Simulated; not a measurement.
Values are calculated unless marked as measured or tabulated.
Al9+, 4 electrons, occupied as [He] 2s2 (the NIST ground configuration). Level of theory: non-relativistic Kohn-Sham, PBE, spin-polarised, spherical densities, point nucleus (a radial shooting solver on a logarithmic mesh with Libxc functionals).

Normalised radial functions P(r) = r R(r), r in bohr:

r,1s,2s,2p
0.004668,0.4004,0.1261,0.0020
0.005701,0.4825,0.1519,0.0029
0.006908,0.5756,0.1812,0.0042
0.00837,0.6843,0.2153,0.0062
0.01022,0.8159,0.2565,0.0091
0.01239,0.9611,0.3019,0.0132
0.01501,1.1256,0.3530,0.0190
0.01833,1.3168,0.4121,0.0277
0.02221,1.5172,0.4732,0.0397
0.02691,1.7298,0.5368,0.0566
0.03261,1.9471,0.5996,0.0801
0.03983,2.1667,0.6589,0.1142
0.04826,2.3555,0.7028,0.1590
0.05848,2.5036,0.7246,0.2190
0.07142,2.5915,0.7115,0.3015
0.08654,2.5903,0.6513,0.4035
0.1049,2.4883,0.5313,0.5302
0.1281,2.2678,0.3325,0.6882
0.1552,1.9556,0.0679,0.8607
0.188,1.5728,-0.2595,1.0431
0.2297,1.1459,-0.6393,1.2243
0.2783,0.7618,-0.9955,1.3639
0.3372,0.4485,-1.2865,1.4420
0.4118,0.2207,-1.4542,1.4258
0.499,0.0930,-1.4404,1.2991
0.6046,0.0315,-1.2555,1.0737
0.7385,0.0077,-0.9382,0.7779
0.8948,0.0014,-0.6039,0.4953
1.084,0.0002,-0.3230,0.2663
1.324,0.0000,-0.1328,0.1119
1.605,0.0000,-0.0431,0.0376

1s: eigenvalue -1875.7 eV, 0 radial nodes, <r> = 0.120 bohr, 90 % of the charge inside 0.213 bohr. 2s: eigenvalue -377.60 eV, 1 radial node at r = 0.162 bohr, <r> = 0.523 bohr, 90 % of the charge inside 0.801 bohr. 2p (empty): eigenvalue -352.47 eV, 0 radial nodes, <r> = 0.458 bohr, 90 % of the charge inside 0.738 bohr.

Run time: the run behind this took 0.05 s (wall time) on one thread of Arm Neoverse V2. The host was shared with other jobs.
